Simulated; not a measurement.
The indium ion In+, configuration [Kr] 4d9.75 5s2 5d0.25 (fractional occupations, a model configuration). Calculated with a radial shooting solver on a logarithmic mesh with Libxc functionals: scalar-relativistic Kohn-Sham, r2SCAN, spin-polarised, spherical densities, finite nucleus; open shells are filled with parallel spins first (spin-orbit coupling, left out, can overturn this in heavy ions); meta-GGA in the generalised Kohn-Sham scheme; Fermi nuclear charge, rms radius 4.6156 fm.

Normalised radial functions P(r) = r R(r), r in bohr:

r           4d up  5s down
0.00226    0.0000   0.0337
0.003623   0.0001   0.0487
0.005808   0.0003   0.0671
0.009311   0.0010   0.0849
0.01505    0.0036   0.0917
0.02412    0.0124   0.0671
0.03867    0.0401  -0.0083
0.062      0.1144  -0.1148
0.1002     0.2727  -0.1384
0.1606     0.4708   0.0448
0.2575     0.4668   0.2260
0.4129    -0.0420  -0.0296
0.6673    -0.7976  -0.3527
1.07      -0.9681   0.0688
1.715     -0.5492   0.6632
2.75      -0.1601   0.6219
4.443     -0.0179   0.2030
7.124     -0.0005   0.0182
11.42     0.0000   0.0003
18.31     0.0000   0.0000

4d up: eigenvalue -29.326 eV, 1 radial node at r = 0.402 bohr, <r> = 1.16 bohr, 90 % of the charge inside 1.82 bohr. 5s down: eigenvalue -16.478 eV, 4 radial nodes at r = 0.0372, 0.148, 0.400, 1.02 bohr, <r> = 2.43 bohr, 90 % of the charge inside 3.57 bohr.

Timing: the run behind this took 0.32 s of wall time on one thread of Arm Neoverse N1. The host was shared, so the time is rough.
